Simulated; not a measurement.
Results of a calculation; reference values are marked as such.
Lv I, configuration [Rn] 5f14 6d10 7s1.75 7p4.25 (fractional occupations, a model configuration). Level of theory: Dirac Kohn-Sham, BLYP, spin-unpolarised, spherical densities, point nucleus; open shells are shared between the two j in proportion to 2j + 1 (a radial shooting solver on a logarithmic mesh with Libxc functionals).

Normalised radial functions P(r) = r R(r) (large component), r in bohr:

| r | 5f7/2 | 6p3/2 | 6d3/2 |
|---|---|---|---|
| 0.0009719 | 0.0000 | 0.0037 | 0.0001 |
| 0.001141 | 0.0000 | 0.0049 | 0.0002 |
| 0.001338 | 0.0000 | 0.0064 | 0.0003 |
| 0.001571 | 0.0000 | 0.0085 | 0.0003 |
| 0.001843 | 0.0000 | 0.0112 | 0.0005 |
| 0.00218 | 0.0000 | 0.0148 | 0.0007 |
| 0.002559 | 0.0000 | 0.0194 | 0.0010 |
| 0.003003 | 0.0000 | 0.0252 | 0.0013 |
| 0.003524 | 0.0000 | 0.0326 | 0.0019 |
| 0.004135 | 0.0000 | 0.0419 | 0.0027 |
| 0.004853 | 0.0000 | 0.0536 | 0.0038 |
| 0.00574 | 0.0001 | 0.0687 | 0.0054 |
| 0.006736 | 0.0001 | 0.0862 | 0.0077 |
| 0.007905 | 0.0003 | 0.1070 | 0.0109 |
| 0.009277 | 0.0005 | 0.1309 | 0.0154 |
| 0.01089 | 0.0009 | 0.1574 | 0.0217 |
| 0.01278 | 0.0015 | 0.1853 | 0.0304 |
| 0.01499 | 0.0027 | 0.2127 | 0.0422 |
| 0.01774 | 0.0048 | 0.2371 | 0.0589 |
| 0.02081 | 0.0083 | 0.2517 | 0.0797 |
| 0.02442 | 0.0142 | 0.2517 | 0.1060 |
| 0.02866 | 0.0238 | 0.2309 | 0.1377 |
| 0.03363 | 0.0391 | 0.1835 | 0.1738 |
| 0.03947 | 0.0629 | 0.1063 | 0.2116 |
| 0.04669 | 0.1012 | -0.0043 | 0.2475 |
| 0.05479 | 0.1545 | -0.1262 | 0.2697 |
| 0.0643 | 0.2285 | -0.2425 | 0.2698 |
| 0.07546 | 0.3255 | -0.3227 | 0.2366 |
| 0.08855 | 0.4440 | -0.3334 | 0.1618 |
| 0.1039 | 0.5753 | -0.2503 | 0.0451 |
| 0.1229 | 0.7068 | -0.0635 | -0.1079 |
| 0.1442 | 0.7954 | 0.1683 | -0.2513 |
| 0.1693 | 0.8105 | 0.3745 | -0.3485 |
| 0.1986 | 0.7151 | 0.4624 | -0.3548 |
| 0.2331 | 0.4861 | 0.3653 | -0.2441 |
| 0.2736 | 0.1283 | 0.0864 | -0.0280 |
| 0.3236 | -0.3392 | -0.2984 | 0.2480 |
| 0.3798 | -0.7920 | -0.5856 | 0.4603 |
| 0.4457 | -1.1593 | -0.6410 | 0.5286 |
| 0.523 | -1.3658 | -0.4029 | 0.4032 |
| 0.6137 | -1.3821 | 0.0598 | 0.1042 |
| 0.7202 | -1.2326 | 0.5815 | -0.2847 |
| 0.8452 | -0.9794 | 0.9838 | -0.6536 |
| 0.9998 | -0.6820 | 1.1586 | -0.9178 |
| 1.173 | -0.4300 | 1.0843 | -1.0057 |
| 1.377 | -0.2407 | 0.8551 | -0.9439 |
| 1.616 | -0.1186 | 0.5775 | -0.7807 |
| 1.896 | -0.0509 | 0.3354 | -0.5768 |
| 2.225 | -0.0187 | 0.1667 | -0.3823 |
| 2.632 | -0.0054 | 0.0669 | -0.2207 |
| 3.089 | -0.0013 | 0.0232 | -0.1161 |
| 3.625 | -0.0003 | 0.0065 | -0.0538 |
| 4.254 | 0.0000 | 0.0015 | -0.0216 |
| 4.992 | 0.0000 | 0.0002 | -0.0074 |
| 5.858 | 0.0000 | 0.0000 | -0.0021 |
| 6.929 | 0.0000 | 0.0000 | -0.0004 |
| 8.132 | 0.0000 | 0.0000 | -0.0001 |
| 9.543 | 0.0000 | 0.0000 | 0.0000 |
| 11.2 | 0.0000 | 0.0000 | 0.0000 |

5f7/2: eigenvalue -119.51 eV, 1 radial node at r = 0.287 bohr, <r> = 0.650 bohr, 90 % of the charge inside 0.970 bohr. 6p3/2: eigenvalue -81.549 eV, 4 radial nodes at r = 0.0464, 0.129, 0.284, 0.603 bohr, <r> = 1.11 bohr, 90 % of the charge inside 1.57 bohr. 6d3/2: eigenvalue -29.198 eV, 3 radial nodes at r = 0.109, 0.278, 0.642 bohr, <r> = 1.36 bohr, 90 % of the charge inside 1.99 bohr.

Timing: the run behind this needed 0.32 s of wall time on one thread (processor not recorded).
